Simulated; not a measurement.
Reactions of C₂H₅ClO₂Si (`OC=C(Cl)[SiH2]O`).

Program: an electronic-structure code. Geometries: PBE0-D4/def2-TZVP. ΔE: electronic, gas phase. CBS: MP2 limit from def2 TZ/QZ plus the TZ coupled-cluster correction, frozen cores. This one scheme is used for every species. Double bonds are as drawn, so ΔE can hold a change between cis and trans. Functionals use def2-TZVPP. For Ge, Se outer-core shells are correlated without core-valence functions, which leaves a few kJ/mol of doubt a bond. Scalar relativity is left out up to krypton. Each species was taken in one conformer, which may not be the lowest.

```json
{"reaction": "`O/C=C(\\Cl)[SiH2]O` → `CC(=O)O[SiH2]Cl`", "HF/CBS(def2) (kJ/mol)": "-231", "ωB97X-V (kJ/mol)": "-211", "CCSD/CBS(def2) (kJ/mol)": "-198", "ωB97M-V (kJ/mol)": "-204"}
{"reaction": "`O/C=C(\\Cl)[SiH2]O` + `[SH][GeH3]` → `O[SiH2][GeH2][SH]` + `O/C=C\\Cl`", "HF/CBS(def2) (kJ/mol)": "18", "ωB97X-V (kJ/mol)": "13", "CCSD/CBS(def2) (kJ/mol)": "11", "ωB97M-V (kJ/mol)": "15"}
{"reaction": "`O/C=C(\\Cl)[SiH2]O` + `CN[SiH2]Cl` → `CN([SiH2]O)[SiH2]Cl` + `O/C=C\\Cl`", "HF/CBS(def2) (kJ/mol)": "-44", "ωB97X-V (kJ/mol)": "-44", "CCSD/CBS(def2) (kJ/mol)": "-45", "ωB97M-V (kJ/mol)": "-46"}
{"reaction": "`O/C=C(\\Cl)[SiH2]O` + `C=C([SiH3])[SeH]` → `C=C([SiH3])[SiH2]O` + `O/C=C(/Cl)[SeH]`", "HF/CBS(def2) (kJ/mol)": "47", "ωB97X-V (kJ/mol)": "44", "CCSD/CBS(def2) (kJ/mol)": "46", "ωB97M-V (kJ/mol)": "45"}
{"reaction": "`O/C=C(\\Cl)[SiH2]O` + `CO[SiH2][SiH3]` → `O[SiH2]O[SiH2][SiH3]` + `C/C(Cl)=C\\O`", "HF/CBS(def2) (kJ/mol)": "-166", "ωB97X-V (kJ/mol)": "-154", "CCSD/CBS(def2) (kJ/mol)": "-163", "ωB97M-V (kJ/mol)": "-156"}
{"reaction": "`O/C=C(\\Cl)[SiH2]O` + `OCO` → `OCO[SiH2]O` + `O/C=C\\Cl`", "HF/CBS(def2) (kJ/mol)": "-104", "ωB97X-V (kJ/mol)": "-90", "CCSD/CBS(def2) (kJ/mol)": "-91", "ωB97M-V (kJ/mol)": "-90"}
{"reaction": "`O/C=C(\\Cl)[SiH2]O` + `C[SeH]` → `C[Se][SiH2]O` + `O/C=C\\Cl`", "HF/CBS(def2) (kJ/mol)": "-41", "ωB97X-V (kJ/mol)": "-42", "CCSD/CBS(def2) (kJ/mol)": "-45", "ωB97M-V (kJ/mol)": "-42"}
{"reaction": "`O/C=C(\\Cl)[SiH2]O` + `S[SiH](Cl)Cl` → `O[SiH2]S[SiH](Cl)Cl` + `O/C=C\\Cl`", "HF/CBS(def2) (kJ/mol)": "-51", "ωB97X-V (kJ/mol)": "-58", "CCSD/CBS(def2) (kJ/mol)": "-57", "ωB97M-V (kJ/mol)": "-59"}
{"reaction": "`O/C=C(\\Cl)[SiH2]O` + HCl → `OC=C(Cl)Cl` + `O[SiH3]`", "HF/CBS(def2) (kJ/mol)": "103", "ωB97X-V (kJ/mol)": "97", "CCSD/CBS(def2) (kJ/mol)": "104", "ωB97M-V (kJ/mol)": "101"}
{"reaction": "`O/C=C(\\Cl)[SiH2]O` + `FB(S)Cl` → `O[SiH2]B(F)Cl` + `O/C=C(/S)Cl`", "HF/CBS(def2) (kJ/mol)": "162", "ωB97X-V (kJ/mol)": "151", "CCSD/CBS(def2) (kJ/mol)": "155", "ωB97M-V (kJ/mol)": "157"}
```

Problem. Give the CCSD(T)/CBS values in the same order. (Estimate.)

Solution. The calculation gave: -194, 13, -45, 47, -160, -88, -44, -59, 103, 155 kJ/mol.

Largest T1 diagnostic: 0.014, for `CC(=O)O[SiH2]Cl`.

Wall times of runs on species here (2 to 14 atoms): PBE0-D4/def2-TZVPP single point (25 runs), 0.2 to 6 s each on 2 to 4 threads, plus one NVIDIA H100 GPU for 2 of the runs; B97M-V/def2-TZVPP single point (15 runs), 0.7 to 13 s each on 2 to 4 threads; wB97X-V/def2-TZVPP single point (25 runs), 0.6 to 12 s each on 2 to 4 threads, plus one NVIDIA H100 GPU for 2 of the runs; PBE0-D4/def2-TZVP relaxation (25 runs), 0.65 to 75 s each on 2 to 4 threads, plus one NVIDIA H100 GPU for 2 of the runs; CCSD(T)/def2-TZVPP single point (25 runs), 0.25 s to 5.4 min each on 2 to 4 threads, plus one NVIDIA H100 GPU for 2 of the runs; PBE0-D4/def2-TZVP vibrational analysis (15 runs), 1.5 s to 3.6 min each on 2 to 4 threads. They ran on various AMD EPYC, Arm Neoverse and Intel Xeon processors (where recorded). Some hosts and some GPUs were shared, so the times are rough. The program was a development build.
